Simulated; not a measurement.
Task: Coherent X-ray form factor from a spherical all-electron density. Method: non-relativistic Kohn-Sham, PBE, spin-polarised, spherical densities, point nucleus; computed with a radial shooting solver on a logarithmic mesh with Libxc functionals.

sin(theta)/lambda (1/angstrom)  f0 (electrons)
0.05                                    96.265
0.1                                     94.151
0.15                                    90.908
0.2                                     86.880
0.25                                    82.429
0.3                                     77.872
0.4                                     69.270
0.5                                     61.911
0.6                                     55.775
0.8                                     46.224
1                                       39.299
1.25                                    33.044
1.5                                     28.098
2                                       20.140

The species is in the configuration that NIST lists as its ground one. Which atom or ion scatters so?

Result: The lawrencium ion Lr6+, [Rn] 5f11. Extrapolating in s^2 from the first two rows gives f0(0) = 97.0, near the electron count 97; among species with that count, the fall with angle is slower the higher Z, and the table is that of Z = 103; from so few rows the species is fixed only to a neighbour or two.

The run behind this took 0.24 s on one thread (processor not recorded).
